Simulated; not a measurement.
`C[O][Ge]([F])([F])[F]` + `C=C[Si@H](O)[Si@@H](O)Cl` → `C=[CH][Ge]([F])([F])[F]` + `CO[Si@@H](O)[Si@@H](O)Cl`  (redistribution)

Calculated with an electronic-structure code (gas phase, PBE0-D4/def2-TZVP geometries, no zero-point term in ΔE). CCSD(T)/CBS is the MP2 limit (def2-TZVPP, def2-QZVPP) plus CCSD(T) − MP2 in def2-TZVPP, frozen cores. DFT in def2-TZVPP. For Ge outer-core shells are correlated without core-valence functions, which leaves a few kJ/mol of doubt a bond. Scalar relativity is left out up to krypton. Each species was taken in one conformer, which may not be the lowest.

```tsv
level	ΔE (kcal/mol)
PBE-D4	-16.6
PBE0-D4	-17.0
B2PLYP	-17.7
HF/def2-TZVPP	-18.2
MP2/def2-TZVPP	-16.4
CCSD/def2-TZVPP	-16.9
CCSD(T)/def2-TZVPP	-16.4
HF/CBS(def2)	-18.0
```

Problem. What does CCSD(T)/CBS give? (Estimate.)

Solution. The program gave: -17.7 kcal/mol. The listed levels differ from it by 1.1, 0.7, 0.0, -0.5, 1.3, 0.8, 1.3, -0.3 kcal/mol.

Largest T1 diagnostic among the species: 0.013.

In def2-TZVPP, CCSD(T) changes the Hartree–Fock value by +1.7 kcal/mol (the triples alone add +0.5 kcal/mol) and MP2 changes it by +1.8 kcal/mol.

CCSD(T)/CBS has its own doubt, a few kJ/mol and more with outer-core shells, so smaller differences from it don't rank the levels.

Wall times of runs on species here (9 to 14 atoms): PBE-D4/def2-TZVPP single point (4 runs), 2 to 17 s each on 2 to 4 threads, plus one NVIDIA H100 GPU for 2 of the runs; PBE0-D4/def2-TZVP vibrational analysis, 2.1 min on 4 threads. They ran on AMD EPYC 7R13 or Intel Xeon Platinum 8488C (where recorded). Some hosts and some GPUs were shared with other jobs. The program was a development build.
